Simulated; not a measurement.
Reaction (formal exchange of groups at a Ge–N bond): `CC[NH][GeH3]` + `[GeH3][SiH2][GeH3]` → `[GeH3][SiH2][GeH2][GeH3]` + `CCN`

Gas-phase electronic energies from the program, PBE0-D4/def2-TZVP geometries. CBS: MP2 limit from def2 TZ/QZ plus the TZ coupled-cluster correction, frozen cores. DFT in def2-TZVPP. For Ge outer-core shells are correlated without core-valence functions, which leaves a few kJ/mol of doubt a bond. Scalar relativity is left out up to krypton. One conformer a species, not always the lowest.

| level | ΔE (kJ/mol) | difference from CCSD(T)/CBS |
| --- | --- | --- |
| revPBE-D4 | -44.2 | -4.5 |
| PBE0-D4 | -47.7 | -8.0 |
| r2SCAN0-D4 | -43.7 | -4.0 |
| PBE-QIDH | -40.8 | -1.1 |
| r2SCAN | -41.9 | -2.2 |
| CAM-B3LYP | -33.4 | 6.3 |
| LC-ωPBE | -37.6 | 2.1 |
| RPA@PBE/def2-TZVPP | -33.7 | 6.0 |
| HF/def2-TZVPP | -26.1 | 13.6 |
| CCSD(T)/def2-TZVPP | -37.4 | 2.3 |
| CCSD(T)/CBS | -39.7 | 0 |

Largest T1 diagnostic among the species: 0.012.

In def2-TZVPP, CCSD(T) changes the Hartree–Fock value by −11.2 kJ/mol (the triples alone add −0.7 kJ/mol) and MP2 changes it by −10.5 kJ/mol. Leaving LDA and LC-ωPBE aside and taking each functional with its dispersion term where it has one, the values, not all of them listed here, spread over 17.0 kJ/mol, from PBE-D4 to B97M-V. LDA lies +3.0 kJ/mol from PBE without D4.

CCSD(T)/CBS has its own doubt, a few kJ/mol and more with outer-core shells, so smaller differences from it don't rank the levels.

Wall times of runs on species here (10 to 14 atoms): revPBE-D4/def2-TZVPP single point (4 runs), 0.9 to 4.8 s each on 2 to 4 threads, plus one NVIDIA H100 GPU for one of the runs; PBE0-D4/def2-TZVP vibrational analysis (4 runs), 47 s to 5.2 min each on 2 to 4 threads, plus one NVIDIA H100 GPU for 2 of the runs. They ran on AMD EPYC 7R13 or Intel Xeon Platinum 8488C (where recorded). Some hosts and some GPUs were shared with other jobs. The program was a development build.
